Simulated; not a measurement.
# Nudged elastic band run: BrH₃SSi₂

Input:

```yaml
crystal:
  periodic: [false, false, false]
  atoms:
    - { symbol: Br, position_ang: [-2.67014, 1.026827, -0.251141] }
    - { symbol: Si, position_ang: [-0.612335, 0.343542, -0.799417] }
    - { symbol: Si, position_ang: [0.894368, -0.211613, 0.784304] }
    - { symbol: S, position_ang: [-0.138644, -1.728994, -0.420503] }
    - { symbol: H, position_ang: [-0.307681, 0.835455, -2.163649] }
    - { symbol: H, position_ang: [0.530568, -0.194859, 2.224603] }
    - { symbol: H, position_ang: [2.365163, -0.138258, 0.580002] }
basis:
  gaussian: { orbitals: def2-SVP }
hamiltonian:
  xc: b3lyp
  dispersion: d4
neb:
  order_check: false
  images: 9
  f_tol: 0.5
  max_iterations: 60
  final_atoms:
    - { symbol: Br, position_ang: [-2.61311093, 0.41916914, -0.42734539] }
    - { symbol: Si, position_ang: [-0.38204778, 0.65520768, -0.40238272] }
    - { symbol: Si, position_ang: [1.06988363, 0.504482, 1.42180909] }
    - { symbol: S, position_ang: [0.54475461, -1.42581995, -0.09563009] }
    - { symbol: H, position_ang: [0.01209601, 1.01725868, -1.79371557] }
    - { symbol: H, position_ang: [-0.14878399, 0.02658988, 2.20978114] }
    - { symbol: H, position_ang: [1.57850745, -1.26478742, -0.95831746] }
  initial_path:
    images:
      - { positions_ang: [[-2.67014, 1.026827, -0.251141], [-0.612335, 0.343542, -0.799417], [0.894368, -0.211613, 0.784304], [-0.138644, -1.728994, -0.420503], [-0.307681, 0.835455, -2.163649], [0.530568, -0.194859, 2.224603], [2.365163, -0.138258, 0.580002]] }
      - { positions_ang: [[-2.66147367, 0.93818479, -0.24020366], [-0.60341925, 0.38027685, -0.7889996], [0.89072581, -0.12652197, 0.80266376], [-0.05290788, -1.66142103, -0.4003655], [-0.28194661, 0.85658812, -2.15887111], [0.51549145, -0.15019068, 2.23830689], [2.25482915, -0.30481607, 0.50166822]] }
      - { positions_ang: [[-2.65280734, 0.84954258, -0.22926632], [-0.5945035, 0.41701169, -0.7785822], [0.88708361, -0.04143094, 0.82102351], [0.03282823, -1.59384805, -0.380228], [-0.25621222, 0.87772123, -2.15409321], [0.50041491, -0.10552236, 2.25201079], [2.14449531, -0.47137414, 0.42333443]] }
      - { positions_ang: [[-2.64414101, 0.76090036, -0.21832898], [-0.58558774, 0.45374654, -0.7681648], [0.88344142, 0.04366009, 0.83938327], [0.11856435, -1.52627508, -0.36009049], [-0.23047784, 0.89885435, -2.14931532], [0.48533836, -0.06085404, 2.26571468], [2.03416146, -0.63793222, 0.34500065]] }
      - { positions_ang: [[-2.63547468, 0.67225815, -0.20739164], [-0.57667199, 0.49048139, -0.7577474], [0.87979923, 0.12875112, 0.85774302], [0.20430046, -1.45870211, -0.33995299], [-0.20474345, 0.91998746, -2.14453743], [0.47026182, -0.01618573, 2.27941858], [1.92382761, -0.80449029, 0.26666686]] }
      - { positions_ang: [[-2.62680835, 0.58361594, -0.1964543], [-0.56775624, 0.52721624, -0.74733], [0.87615703, 0.21384215, 0.87610278], [0.29003658, -1.39112914, -0.31981549], [-0.17900906, 0.94112058, -2.13975954], [0.45518527, 0.02848259, 2.29312247], [1.81349377, -0.97104836, 0.18833308]] }
      - { positions_ang: [[-2.62406887, 0.55072658, -0.24263252], [-0.53061455, 0.55281452, -0.67834055], [0.91490235, 0.27197012, 0.98524404], [0.34098019, -1.3980673, -0.27497841], [-0.14078805, 0.9563482, -2.07055074], [0.33439142, 0.02810405, 2.27645421], [1.7664965, -1.02979617, -0.04099703]] }
      - { positions_ang: [[-2.62132938, 0.51783722, -0.28881074], [-0.49347286, 0.57841281, -0.60935109], [0.95364767, 0.33009809, 1.0943853], [0.39192379, -1.40500546, -0.23014133], [-0.10256703, 0.97157582, -2.00134195], [0.21359757, 0.02772551, 2.25978594], [1.71949924, -1.08854398, -0.27032714]] }
      - { positions_ang: [[-2.6185899, 0.48494786, -0.33498896], [-0.45633116, 0.6040111, -0.54036163], [0.99239299, 0.38822606, 1.20352656], [0.4428674, -1.41194363, -0.18530425], [-0.06434602, 0.98680344, -1.93213315], [0.09280371, 0.02734696, 2.24311767], [1.67250198, -1.14729179, -0.49965725]] }
      - { positions_ang: [[-2.61585042, 0.4520585, -0.38116718], [-0.41918947, 0.62960939, -0.47137218], [1.03113831, 0.44635403, 1.31266782], [0.493811, -1.41888179, -0.14046717], [-0.026125, 1.00203106, -1.86292436], [-0.02799014, 0.02696842, 2.22644941], [1.62550472, -1.20603961, -0.72898736]] }
      - { positions_ang: [[-2.61311093, 0.41916914, -0.42734539], [-0.38204778, 0.65520768, -0.40238272], [1.06988363, 0.504482, 1.42180909], [0.54475461, -1.42581995, -0.09563009], [0.01209601, 1.01725868, -1.79371557], [-0.14878399, 0.02658988, 2.20978114], [1.57850745, -1.26478742, -0.95831746]] }
```

Run as:

```bash
$ dft run input.yaml --threads 2 --pin off --max-ram 3072MiB --backend cpu --events-out ev --progress --plain --runs-dir out
```

Output, in part (warnings, iteration lines, the closing report on the highest movable image, with atoms numbered from 0):

```
NEB end point (image 0): max|allowed force component| = 1.133e-2 eV/Å (the criterion of neb.relax_end_points is 1.000e-1)
NEB end point (image 10): max|allowed force component| = 1.732e-2 eV/Å (the criterion of neb.relax_end_points is 1.000e-1)
NEB iter   1: max|band force component| = 4.407e0 eV/Å  barrier→ = 3.2780 eV  barrier← = 2.1459 eV  Δτ_max = 0.2000 Å  (281 SCF iters)
NEB iter   2: max|band force component| = 1.362e0 eV/Å  barrier→ = 2.1564 eV  barrier← = 1.0243 eV  Δτ_max = 0.1429 Å  (255 SCF iters)
NEB iter   3: max|band force component| = 1.071e0 eV/Å  barrier→ = 2.0673 eV  barrier← = 0.9352 eV  Δτ_max = 0.1311 Å  (246 SCF iters)
NEB iter   4: max|band force component| = 5.109e-1 eV/Å  barrier→ = 1.9105 eV  barrier← = 0.7784 eV  CI = image 5  Δτ_max = 0.1486 Å  (243 SCF iters)
NEB iter   5: max|band force component| = 2.953e-1 eV/Å  barrier→ = 1.8545 eV  barrier← = 0.7224 eV  CI = image 5  Δτ_max = 0.0000 Å  (490 SCF iters)
Total energy: -96671.46180859 eV, -3552.6106951955 hartree
Atom 0 at    -2.613678     0.606975    -0.152382 Å, force     0.144484    -0.002682     0.018571 eV/Å
Atom 1 at    -0.455463     0.376548    -0.724640 Å, force    -0.032531     0.057265     0.045944 eV/Å
Atom 2 at     1.184290     0.416844     0.968354 Å, force    -0.265126     0.035886    -0.051328 eV/Å
Atom 3 at     0.282326    -1.613236    -0.539582 Å, force     0.015414     0.070250     0.024678 eV/Å
Atom 4 at    -0.283279     1.022734    -2.044300 Å, force    -0.005469    -0.022388    -0.057604 eV/Å
Atom 5 at     0.289347     0.109643     2.154514 Å, force     0.061770    -0.029617     0.015481 eV/Å
Atom 6 at     1.657756    -0.987408     0.292235 Å, force     0.081458    -0.108714     0.004257 eV/Å
Dipole moment:     0.214709     0.219923     0.013560 e Å
```

It converged. The threshold of 0.5 eV/Å is loose, so the images may lie well off the minimum-energy path. The order of the stationary point at the top wasn't checked. The orbitals stay closed-shell, which can raise the energy where a bond breaks towards radicals; this wasn't checked here.

Final band (atoms are numbered from 1 in the order of the input):

```tsv
image	path coordinate (Å)	energy (eV)	Si3–H7 (Å)	S4–H7 (Å)
0	0.00	0.00	1.49	3.13
1	0.36	0.07	1.48	3.00
2	0.71	0.37	1.47	2.72
3	1.07	0.96	1.46	2.41
4	1.43	1.54	1.50	2.09
5	1.78	1.85	1.63	1.72
6	2.13	1.71	1.92	1.42
7	2.48	1.59	2.23	1.37
8	2.84	1.41	2.48	1.35
9	3.19	1.21	2.75	1.35
10	3.54	1.13	3.01	1.36
```

Run time: 83 s on 2 threads of Intel(R) Xeon(R) 6975P-C (Granite Rapids), with other jobs on the host, peak memory 0.25 GiB.
